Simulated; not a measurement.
Total energies of Hg(OMe)2 (C₂H₆HgO₂) from the program at HSE06-D4/def2-TZVP, gas phase (1 Eh = 27.2114 eV = 2625.5 kJ/mol). The reference geometry is relaxed at PBE-D4/def2-SVP.

```xyz
11

Hg    0.528    0.368   -0.332
O     1.948   -0.280    0.918
C     1.614   -0.479    2.276
H     0.846   -1.273    2.445
H     1.266    0.444    2.801
H     2.544   -0.813    2.790
O    -0.692    1.152   -1.708
C    -1.770    0.371   -2.178
H    -2.522    0.113   -1.392
H    -1.462   -0.583   -2.674
H    -2.299    0.980   -2.946
```

| state | geometry | energy (Eh) |
| --- | --- | --- |
| charge 0 singlet | reference | -383.52717 |
| charge 1 doublet | reference | -383.18745 |
| free Hg atom (singlet) | – | -153.51440 |
| free O atom (triplet) | – | -75.01518 |
| free C atom (triplet) | – | -37.80300 |
| free H atom (doublet) | – | -0.50075 |

In the def2 sets Hg takes a core potential; there is no spin–orbit coupling. HSE06 is defined as in plane-wave codes, on full-range PBE exchange.

(1) Work out the vertical ionisation energy to the doublet.

(2) What is the binding energy per atom against free atoms?

(1) E(charge 1 doublet) − E(charge 0 singlet) = -383.18745 − (-383.52717) = 0.33972 Eh = 9.24 eV. For comparison, −ε of the highest occupied level is 6.99 eV at this level, 2.25 eV less.

(2) Atoms: 1 × (-153.51440) + 2 × (-75.01518) + 2 × (-37.80300) + 6 × (-0.50075) = -382.15526 Eh. Binding: -382.15526 − (-383.52717) = 1.37191 Eh = 37.33 eV, or 3.39 eV for each of 11 atoms (no zero-point energy, no counterpoise term).

Run times: of two timed runs behind this (inputs of 11 atoms), the shorter took 6 s of wall time and the longer 16 s, on 4 threads of Intel Xeon Platinum 8259CL. Launch command: `dft run in.yaml --threads 4 --pin off --events-out ev --progress --plain --max-ram 8704MiB`. The hosts were shared, and the program was a development build.
